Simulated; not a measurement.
**Nudged elastic band run: BrH7Si2**

input.yaml

```yaml
crystal:
  periodic: [false, false, false]
  atoms:
    - { symbol: Si, position_ang: [-1.258255, 0.674599, 0.063635] }
    - { symbol: Si, position_ang: [0.093709, -1.090415, 0.800253] }
    - { symbol: H, position_ang: [-1.407028, 0.623216, -1.41541] }
    - { symbol: H, position_ang: [-2.606111, 0.570992, 0.688031] }
    - { symbol: H, position_ang: [-0.650355, 1.977493, 0.447446] }
    - { symbol: H, position_ang: [2.34212, 0.333096, -1.24092] }
    - { symbol: Br, position_ang: [2.259501, 1.370652, -2.228198] }
    - { symbol: H, position_ang: [0.205362, -1.095775, 2.285837] }
    - { symbol: H, position_ang: [-0.453099, -2.402675, 0.356782] }
    - { symbol: H, position_ang: [1.474056, -0.961282, 0.242544] }
basis:
  gaussian: { orbitals: def2-mTZVP }
hamiltonian:
  xc: pbe0
  dispersion: d4
neb:
  order_check: false
  images: 7
  f_tol: 0.05
  max_iterations: 60
  final_atoms:
    - { symbol: Si, position_ang: [-1.28626892, 1.61866915, -0.78256436] }
    - { symbol: Si, position_ang: [1.16474468, -1.60206868, 0.88709641] }
    - { symbol: H, position_ang: [-2.54928412, 1.26042981, -1.46820131] }
    - { symbol: H, position_ang: [-1.04192771, 0.7038986, 0.35735552] }
    - { symbol: H, position_ang: [-1.32709654, 3.02308215, -0.31461473] }
    - { symbol: H, position_ang: [1.94729005, -0.36502797, 0.6308779] }
    - { symbol: Br, position_ang: [0.39026234, 1.40462477, -2.2341843] }
    - { symbol: H, position_ang: [0.27600844, -1.39043541, 2.06068444] }
    - { symbol: H, position_ang: [0.33595883, -1.92281064, -0.30465244] }
    - { symbol: H, position_ang: [2.09021294, -2.73046077, 1.16820286] }
  initial_path:
    images:
      - { positions_ang: [[-1.258255, 0.674599, 0.063635], [0.093709, -1.090415, 0.800253], [-1.407028, 0.623216, -1.41541], [-2.606111, 0.570992, 0.688031], [-0.650355, 1.977493, 0.447446], [2.34212, 0.333096, -1.24092], [2.259501, 1.370652, -2.228198], [0.205362, -1.095775, 2.285837], [-0.453099, -2.402675, 0.356782], [1.474056, -0.961282, 0.242544]] }
      - { positions_ang: [[-1.11863795, 0.73373736, -0.02885399], [0.18928643, -1.11350435, 0.77381364], [-1.39193987, 0.5915544, -1.44583205], [-2.39220483, 0.57335827, 0.69278594], [-0.58096465, 2.04990557, 0.35950328], [1.95496549, 0.32016304, -1.03713411], [2.03296874, 1.37005639, -2.17270621], [0.1181704, -1.07208218, 2.21324179], [-0.38764769, -2.35254198, 0.24298307], [1.57590392, -1.10074552, 0.40219865]] }
      - { positions_ang: [[-0.9790209, 0.79287573, -0.12134298], [0.28486386, -1.1365937, 0.74737429], [-1.37685173, 0.55989279, -1.4762541], [-2.17829866, 0.57572454, 0.69754087], [-0.5115743, 2.12231814, 0.27156056], [1.56781098, 0.30723008, -0.83334823], [1.80643648, 1.36946078, -2.11721442], [0.0309788, -1.04838936, 2.14064657], [-0.32219637, -2.30240897, 0.12918413], [1.67775183, -1.24020903, 0.5618533]] }
      - { positions_ang: [[-0.83940385, 0.85201409, -0.21383197], [0.38044129, -1.15968305, 0.72093493], [-1.3617636, 0.52823119, -1.50667616], [-1.96439249, 0.57809081, 0.70229581], [-0.44218395, 2.19473071, 0.18361784], [1.18065647, 0.29429711, -0.62956234], [1.57990423, 1.36886517, -2.06172263], [-0.05621279, -1.02469655, 2.06805136], [-0.25674506, -2.25227595, 0.0153852], [1.77959975, -1.37967255, 0.72150796]] }
      - { positions_ang: [[-0.6997868, 0.91115246, -0.30632096], [0.47601872, -1.1827724, 0.69449558], [-1.34667547, 0.49656959, -1.53709821], [-1.75048632, 0.58045708, 0.70705075], [-0.3727936, 2.26714328, 0.09567512], [0.79350197, 0.28136415, -0.42577646], [1.35337197, 1.36826957, -2.00623083], [-0.14340439, -1.00100373, 1.99545614], [-0.19129375, -2.20214293, -0.09841373], [1.88144767, -1.51913606, 0.88116261]] }
      - { positions_ang: [[-0.84640733, 1.08803163, -0.42538181], [0.64820021, -1.28759647, 0.74264578], [-1.64732763, 0.68753464, -1.51987398], [-1.57334666, 0.61131746, 0.61962694], [-0.61136934, 2.456128, -0.00689734], [1.08194899, 0.11976612, -0.16161287], [1.11259456, 1.37735837, -2.0632192], [-0.03855118, -1.09836165, 2.01176322], [-0.0594806, -2.13230986, -0.14997341], [1.93363898, -1.82196724, 0.95292267]] }
      - { positions_ang: [[-0.99302786, 1.2649108, -0.54444266], [0.8203817, -1.39242054, 0.79079599], [-1.94797979, 0.8784997, -1.50264976], [-1.39620701, 0.64217784, 0.53220314], [-0.84994507, 2.64511272, -0.10946981], [1.37039601, -0.04183191, 0.10255072], [0.87181716, 1.38644717, -2.12020757], [0.06630203, -1.19571957, 2.02807029], [0.07233254, -2.06247679, -0.20153309], [1.9858303, -2.12479842, 1.02468274]] }
      - { positions_ang: [[-1.13964839, 1.44178998, -0.66350351], [0.99256319, -1.49724461, 0.8389462], [-2.24863196, 1.06946475, -1.48542553], [-1.21906736, 0.67303822, 0.44477933], [-1.0885208, 2.83409743, -0.21204227], [1.65884303, -0.20342994, 0.36671431], [0.63103975, 1.39553597, -2.17719594], [0.17115523, -1.29307749, 2.04437736], [0.20414569, -1.99264371, -0.25309276], [2.03802162, -2.4276296, 1.0964428]] }
      - { positions_ang: [[-1.28626892, 1.61866915, -0.78256436], [1.16474468, -1.60206868, 0.88709641], [-2.54928412, 1.26042981, -1.46820131], [-1.04192771, 0.7038986, 0.35735552], [-1.32709654, 3.02308215, -0.31461473], [1.94729005, -0.36502797, 0.6308779], [0.39026234, 1.40462477, -2.2341843], [0.27600844, -1.39043541, 2.06068444], [0.33595883, -1.92281064, -0.30465244], [2.09021294, -2.73046077, 1.16820286]] }
```

Command:

```bash
$ dft run input.yaml --threads 2 --pin off --max-ram 3072MiB --backend cpu --events-out ev --progress --plain --runs-dir out
```

Output, in part (warnings, iteration lines, the closing report on the highest movable image, with atoms numbered from 0):

```
NEB end point (image 0): max|allowed force component| = 2.809e-2 eV/Å (the criterion of neb.relax_end_points is 1.000e-2)
NEB end point (image 8): max|allowed force component| = 1.708e-2 eV/Å (the criterion of neb.relax_end_points is 1.000e-2)
NEB iter   1: max|band force component| = 4.233e0 eV/Å  barrier→ = 1.9307 eV  barrier← = 2.7603 eV  Δτ_max = 0.2000 Å  (197 SCF iters)
NEB iter   2: max|band force component| = 1.544e0 eV/Å  barrier→ = 1.6671 eV  barrier← = 2.4967 eV  Δτ_max = 0.2000 Å  (175 SCF iters)
NEB iter   3: max|band force component| = 1.450e0 eV/Å  barrier→ = 1.3752 eV  barrier← = 2.2048 eV  Δτ_max = 0.0973 Å  (167 SCF iters)
NEB iter   4: max|band force component| = 7.725e-1 eV/Å  barrier→ = 1.3091 eV  barrier← = 2.1387 eV  Δτ_max = 0.0746 Å  (163 SCF iters)
NEB iter   5: max|band force component| = 8.608e-1 eV/Å  barrier→ = 1.2803 eV  barrier← = 2.1099 eV  CI = image 3  Δτ_max = 0.2000 Å  (152 SCF iters)
NEB iter   6: max|band force component| = 5.536e-1 eV/Å  barrier→ = 1.5242 eV  barrier← = 2.3538 eV  CI = image 3  Δτ_max = 0.2000 Å  (158 SCF iters)
NEB iter   7: max|band force component| = 7.890e-1 eV/Å  barrier→ = 1.6920 eV  barrier← = 2.5216 eV  CI = image 3  Δτ_max = 0.1952 Å  (159 SCF iters)
NEB iter   8: max|band force component| = 4.005e-1 eV/Å  barrier→ = 1.6331 eV  barrier← = 2.4627 eV  CI = image 3  Δτ_max = 0.1944 Å  (169 SCF iters)
NEB iter   9: max|band force component| = 4.953e-1 eV/Å  barrier→ = 1.6054 eV  barrier← = 2.4350 eV  CI = image 3  Δτ_max = 0.0972 Å  (159 SCF iters)
NEB iter  10: max|band force component| = 3.543e-1 eV/Å  barrier→ = 1.5903 eV  barrier← = 2.4199 eV  CI = image 3  Δτ_max = 0.0975 Å  (152 SCF iters)
NEB iter  11: max|band force component| = 2.099e-1 eV/Å  barrier→ = 1.5811 eV  barrier← = 2.4107 eV  CI = image 3  Δτ_max = 0.0971 Å  (151 SCF iters)
NEB iter  12: max|band force component| = 2.055e-1 eV/Å  barrier→ = 1.5790 eV  barrier← = 2.4086 eV  CI = image 3  Δτ_max = 0.0967 Å  (153 SCF iters)
NEB iter  13: max|band force component| = 1.375e-1 eV/Å  barrier→ = 1.5785 eV  barrier← = 2.4081 eV  CI = image 3  Δτ_max = 0.0963 Å  (157 SCF iters)
NEB iter  14: max|band force component| = 1.191e-1 eV/Å  barrier→ = 1.5783 eV  barrier← = 2.4079 eV  CI = image 3  Δτ_max = 0.0960 Å  (150 SCF iters)
NEB iter  15: max|band force component| = 9.336e-2 eV/Å  barrier→ = 1.5782 eV  barrier← = 2.4078 eV  CI = image 3  Δτ_max = 0.0684 Å  (148 SCF iters)
NEB iter  16: max|band force component| = 9.031e-2 eV/Å  barrier→ = 1.5782 eV  barrier← = 2.4078 eV  CI = image 3  Δτ_max = 0.0571 Å  (147 SCF iters)
NEB iter  17: max|band force component| = 4.277e-2 eV/Å  barrier→ = 1.5782 eV  barrier← = 2.4078 eV  CI = image 3  Δτ_max = 0.0000 Å  (333 SCF iters)
Total energy: -85898.71920324 eV, -3156.7197064758 hartree
Atom 0 at    -0.789694     0.882187    -0.377033 Å, force    -0.001251    -0.001462     0.001105 eV/Å
Atom 1 at     0.462484    -1.127138     0.696695 Å, force     0.000085     0.000646    -0.000097 eV/Å
Atom 2 at    -1.318108     0.689000    -1.737006 Å, force     0.000250     0.000576     0.000151 eV/Å
Atom 3 at    -1.776366     0.207872     0.536946 Å, force     0.001230     0.000388    -0.000880 eV/Å
Atom 4 at    -0.551249     2.209408     0.212544 Å, force    -0.000141     0.000498    -0.000281 eV/Å
Atom 5 at     0.752944     0.164228    -0.423649 Å, force    -0.000536    -0.000965     0.000769 eV/Å
Atom 6 at     1.638235     1.359829    -1.704409 Å, force     0.000359     0.000267    -0.000302 eV/Å
Atom 7 at     0.225378    -0.688774     2.090301 Å, force    -0.000118    -0.000139    -0.000706 eV/Å
Atom 8 at    -0.507064    -2.141184     0.225326 Å, force     0.000311     0.000312     0.000378 eV/Å
Atom 9 at     1.863340    -1.555528     0.480283 Å, force    -0.000189    -0.000121    -0.000138 eV/Å
Dipole moment:    -0.638030    -0.549324     0.679212 e Å
```

It converged. A vibrational analysis at the climbing image gives one clearly imaginary mode, 805i cm⁻¹: a first-order saddle point. The orbitals stay closed-shell, which can raise the energy where a bond breaks towards radicals; this wasn't checked here.

Final band (atoms are numbered from 1 in the order of the input):

| image | path coordinate (Å) | energy (kJ/mol) | Si1–Si2 (Å) | H6–Br7 (Å) | Si1–Br7 (Å) |
| --- | --- | --- | --- | --- | --- |
| 0 | 0.00 | 0.0 | 2.34 | 1.43 | 4.26 |
| 1 | 0.91 | 4.9 | 2.34 | 1.44 | 3.82 |
| 2 | 1.82 | 44.4 | 2.38 | 1.48 | 3.29 |
| 3 | 2.72 | 152.3 | 2.60 | 1.96 | 2.81 |
| 4 | 3.77 | 44.5 | 3.14 | 2.31 | 2.34 |
| 5 | 4.81 | -53.3 | 3.71 | 2.56 | 2.24 |
| 6 | 5.85 | -78.5 | 4.26 | 3.16 | 2.23 |
| 7 | 6.90 | -79.5 | 4.45 | 3.47 | 2.23 |
| 8 | 7.94 | -80.0 | 4.38 | 3.71 | 2.23 |

Time of the run: 4.1 min on 2 threads of Intel(R) Xeon(R) Platinum 8488C (Sapphire Rapids), with other jobs on the host, peak memory 0.26 GiB.
